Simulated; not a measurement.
Diborane mono OMe (CH8B2O). Charge 0, multiplicity 3. Geometry r2SCAN-D4/def2-SVP, that of the neutral singlet; atoms count from 1.

```csv
atom,x (Å),y (Å),z (Å)
B1,0.250,-0.742,-0.722
O2,1.314,0.004,-0.320
C3,1.202,1.041,0.631
H4,0.435,-1.608,-1.538
H5,-0.495,-1.279,0.339
B6,-1.434,-0.512,-0.103
H7,-1.674,0.339,0.714
H8,-2.287,-1.238,-0.541
H9,-0.855,0.024,-1.124
H10,0.502,1.824,0.292
H11,0.844,0.658,1.603
H12,2.196,1.488,0.769
```

At PBE0-D4/def2-TZVP a singlet of charge 0 lies 6.77 eV below the triplet at the same geometry.

Estimate the Mulliken populations from the PBE0/def2-TZVP orbitals of the program.


```json
{"atom": "B1", "charge (e)": "-0.36", "spin (α − β)": "0.63"}
{"atom": "O2", "charge (e)": "-0.01", "spin (α − β)": "0.56"}
{"atom": "C3", "charge (e)": "-0.22", "spin (α − β)": "-0.02"}
{"atom": "H4", "charge (e)": "0.06", "spin (α − β)": "0.02"}
{"atom": "H5", "charge (e)": "0.22", "spin (α − β)": "0.00"}
{"atom": "B6", "charge (e)": "-0.54", "spin (α − β)": "0.64"}
{"atom": "H7", "charge (e)": "0.03", "spin (α − β)": "0.01"}
{"atom": "H8", "charge (e)": "0.03", "spin (α − β)": "-0.04"}
{"atom": "H9", "charge (e)": "0.26", "spin (α − β)": "0.09"}
{"atom": "H10", "charge (e)": "0.19", "spin (α − β)": "0.07"}
{"atom": "H11", "charge (e)": "0.18", "spin (α − β)": "0.04"}
{"atom": "H12", "charge (e)": "0.16", "spin (α − β)": "0.00"}
```
Mulliken values depend strongly on the basis.

Where does the spin sit?

Summed by element: B 1.27, O 0.56, C -0.02, H 0.18, of 2 unpaired in all. Largest on single atoms: B6 0.64, B1 0.63, O2 0.56.

And the Mayer bond orders between heavy atoms (over 0.3)?

B1–O2 0.98 (1.36 Å); B1–B6 0.54 (1.81 Å); O2–C3 0.96 (1.41 Å).
